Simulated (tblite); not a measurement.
C6H11BFN.
SMILES with atom numbers: `[BH3-:1][N+:2]#[C:3]/[C:4](=[CH:5]/[F:6])[CH:7]([CH3:8])[CH3:9]` (hydrogens: H10, H11, H12 on B1; H13 on C5; H14 on C7; H15, H16, H17 on C8; H18, H19, H20 on C9)
Bond orders are those of one Lewis drawing.

Computed with GFN2-xTB (tblite), gas phase: L-BFGS steps from a force-field or distance-geometry start until the largest atomic force falls under 0.01 eV/Å.

Step 6: E = -742.8839 eV
```
atom  x, y, z in Å  |  force x, y, z in eV/Å
B1      3.5090    0.1994   -0.5701    0.081  -0.005  -0.071
N2      2.1636    0.1570   -0.0157   -0.229  -0.018  -0.030
C3      1.0705    0.0958    0.3707    0.062   0.018  -0.042
C4     -0.2225    0.0227    0.9212    0.057   0.052   0.076
C5     -0.3414    0.0474    2.2548    0.036   0.015   0.363
F6     -1.5314   -0.0289    2.8660   -0.007   0.009  -0.085
C7     -1.4725   -0.1061    0.0784   -0.157   0.018   0.108
C8     -1.7274    1.1212   -0.7839   -0.002   0.135  -0.070
C9     -1.4343   -1.3602   -0.7795    0.038  -0.077  -0.112
H10     3.8516    1.3437   -0.6315   -0.177   0.005   0.050
H11     4.2379   -0.4007    0.1612   -0.176  -0.028   0.077
H12     3.4553   -0.2892   -1.6595   -0.098   0.005   0.045
H13     0.4454    0.1244    2.9879    0.209   0.015  -0.093
H14    -2.3169   -0.1843    0.7699    0.036  -0.112   0.065
H15    -0.8479    1.3715   -1.3625    0.150   0.036  -0.196
H16    -2.5513    0.9060   -1.4668    0.090   0.150   0.104
H17    -1.9820    1.9812   -0.1673   -0.039  -0.014  -0.041
H18    -2.4303   -1.5436   -1.1736    0.026  -0.042  -0.122
H19    -1.1397   -2.2299   -0.1978    0.073  -0.013  -0.014
H20    -0.7410   -1.2165   -1.6051    0.026  -0.150  -0.012
```

Step 7: E = -742.8945 eV
```
atom  x, y, z in Å  |  force x, y, z in eV/Å
B1      3.5096    0.1986   -0.5716   -0.075   0.019  -0.012
N2      2.1603    0.1570   -0.0163    0.031  -0.009  -0.142
C3      1.0684    0.0963    0.3667   -0.088   0.013   0.048
C4     -0.2196    0.0245    0.9223   -0.102   0.037   0.223
C5     -0.3363    0.0485    2.2604    0.032   0.008   0.062
F6     -1.5244   -0.0278    2.8706   -0.084   0.003  -0.060
C7     -1.4745   -0.1056    0.0792    0.071   0.012  -0.063
C8     -1.7297    1.1253   -0.7859    0.193   0.058  -0.026
C9     -1.4316   -1.3628   -0.7843   -0.032  -0.018   0.023
H10     3.8399    1.3450   -0.6291   -0.130   0.020   0.043
H11     4.2257   -0.4032    0.1655   -0.107  -0.042   0.093
H12     3.4499   -0.2892   -1.6576   -0.076  -0.015  -0.008
H13     0.4471    0.1245    2.9938    0.286   0.022  -0.066
H14    -2.3086   -0.1886    0.7741   -0.113  -0.112   0.112
H15    -0.8444    1.3742   -1.3639    0.040  -0.008  -0.138
H16    -2.5518    0.9128   -1.4675    0.042   0.124   0.058
H17    -1.9789    1.9874   -0.1722   -0.060   0.000   0.001
H18    -2.4277   -1.5503   -1.1791    0.048  -0.010  -0.108
H19    -1.1402   -2.2321   -0.1987    0.081   0.013  -0.029
H20    -0.7382   -1.2238   -1.6095    0.042  -0.114  -0.008
```

Step 8: E = -742.9047 eV
```
atom  x, y, z in Å  |  force x, y, z in eV/Å
B1      3.5095    0.1979   -0.5733   -0.214   0.034   0.045
N2      2.1562    0.1567   -0.0194    0.172  -0.005  -0.195
C3      1.0659    0.0970    0.3642   -0.209   0.010   0.136
C4     -0.2191    0.0269    0.9291   -0.131   0.008  -0.030
C5     -0.3316    0.0496    2.2654    0.017   0.012   0.134
F6     -1.5213   -0.0268    2.8729   -0.057   0.005  -0.025
C7     -1.4757   -0.1048    0.0797    0.196  -0.007  -0.117
C8     -1.7277    1.1299   -0.7879    0.273  -0.022   0.022
C9     -1.4298   -1.3651   -0.7880   -0.043   0.035   0.100
H10     3.8275    1.3464   -0.6262   -0.084   0.034   0.033
H11     4.2130   -0.4058    0.1708   -0.053  -0.049   0.096
H12     3.4437   -0.2894   -1.6559   -0.046  -0.034  -0.059
H13     0.4557    0.1251    2.9971    0.224   0.019  -0.090
H14    -2.3041   -0.1945    0.7796   -0.162  -0.082   0.067
H15    -0.8398    1.3765   -1.3690   -0.049  -0.038  -0.063
H16    -2.5511    0.9213   -1.4666    0.017   0.090   0.015
H17    -1.9780    1.9921   -0.1761   -0.034   0.014   0.026
H18    -2.4250   -1.5560   -1.1862    0.073   0.016  -0.075
H19    -1.1386   -2.2338   -0.2000    0.068   0.034  -0.035
H20    -0.7350   -1.2324   -1.6132    0.040  -0.073   0.014
```

Task: Estimate the geometry and energy of step 9. (The exact step hangs on the optimiser's Hessian estimate; all steps are aligned on step 8, rigid shifts and turns removed.)

Result: E = -742.9145 eV, largest force 0.285 eV/Å
```
atom  x, y, z in Å  |  force x, y, z in eV/Å
B1      3.5062    0.1977   -0.5744   -0.273   0.020   0.078
N2      2.1510    0.1560   -0.0252    0.103  -0.008  -0.154
C3      1.0621    0.0981    0.3636   -0.163   0.015   0.146
C4     -0.2200    0.0296    0.9355   -0.111  -0.023  -0.060
C5     -0.3267    0.0509    2.2741    0.012   0.012  -0.047
F6     -1.5198   -0.0258    2.8743   -0.007   0.009   0.053
C7     -1.4752   -0.1040    0.0800    0.194  -0.030  -0.096
C8     -1.7213    1.1344   -0.7896    0.202  -0.076   0.065
C9     -1.4281   -1.3669   -0.7906   -0.014   0.062   0.115
H10     3.8131    1.3485   -0.6225   -0.041   0.036   0.022
H11     4.1988   -0.4093    0.1779   -0.029  -0.031   0.069
H12     3.4364   -0.2902   -1.6552   -0.010  -0.037  -0.082
H13     0.4698    0.1262    2.9977    0.125   0.014  -0.086
H14    -2.3021   -0.2024    0.7855   -0.121  -0.027  -0.049
H15    -0.8349    1.3782   -1.3768   -0.086  -0.052   0.009
H16    -2.5491    0.9321   -1.4646    0.023   0.046  -0.011
H17    -1.9779    1.9965   -0.1794    0.033   0.009   0.036
H18    -2.4210   -1.5611   -1.1953    0.089   0.042  -0.027
H19    -1.1351   -2.2349   -0.2017    0.041   0.041  -0.023
H20    -0.7312   -1.2430   -1.6163    0.034  -0.021   0.042
```

The energy changes by -0.0099 eV. The first-order estimate −F·Δx gives -0.0144 eV and the mean of the old and new forces, exact on a quadratic surface, -0.0099 eV. The step makes an angle of 61° with the force vector and moves no atom by more than 0.016 Å.

The cost below is that of the whole relaxation. On Arm Neoverse N1, one thread, no GPU, shared host, this took 1.0 s.
